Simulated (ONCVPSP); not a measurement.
## astatine: ONCV pseudisation with PBE, fully relativistic reference atom.

ONCVPSP 4.0.1 input, shortened (lines: element, Z, core and valence counts, functional; n l f; lmax; l rc ep ncon nbas qcut; lloc lpopt rc5 dvloc0; l nproj debl; icmod fcfact rcfact), PBE, fully relativistic:

```
  At 85.00   10    5        4      upf
    1    0    2.00
    2    0    2.00
    2    1    6.00
    3    0    2.00
    3    1    6.00
    3    2   10.00
    4    0    2.00
    4    1    6.00
    4    2   10.00
    4    3   14.00
    5    0    2.00
    5    1    6.00
    5    2   10.00
    6    0    2.00
    6    1    5.00
    2
    0    1.15    0.00    4    8    9.20
    1    1.65    0.00    4    7    8.90
    2    1.50    0.00    4    8    8.30
    4    5    1.10    1.00
    0    3    3.00
    1    2    3.90
    2    3    1.10
    1    0.45    0.00
```

Open shells are filled in proportion to 2j + 1.

In the d channel the program set the typed energies aside and used -1.389, 0.250, 1.350 Ha (j = l + 1/2; the other j can differ).

All-electron outer shells of the reference configuration (PBE, scalar-relativistic, ld1.x):

```tsv
shell	level (eV)	outermost node (bohr)	outermost maximum (bohr)
4d	-488.69	0.18	0.37
4f	-194.49	–	0.33
5s	-186.52	0.43	0.74
5p	-116.83	0.46	0.82
5d	-39.62	0.49	0.97
6s	-19.37	0.93	1.70
6p	-6.67	1.07	2.19
```

Estimate the cutoffs (Ha) at which the residual kinetic energy of the hardest occupied pseudo-wave falls to 1 and 0.1 mHa per electron.

39 Ha and 87 Ha.

What does a ghost test show?

No bound ghost flagged; GHOST(+) flags only above 600 eV.

Tests: 5s2 5p6 5d10 6s2 6p4; 5s2 5p6 5d10 6s2 6p3; 5s2 5p6 5d10 6s2 6p2; 5s1 5p6 5d10 6s2 6p5. Which has the largest error in its energy relative to the reference configuration, and how large is it?

5s1 5p6 5d10 6s2 6p5, with -110 meV (all-electron minus pseudo) on +194.48 eV.

The ONCVPSP run behind this took 9.9 s (wall time) on one thread (processor not recorded).
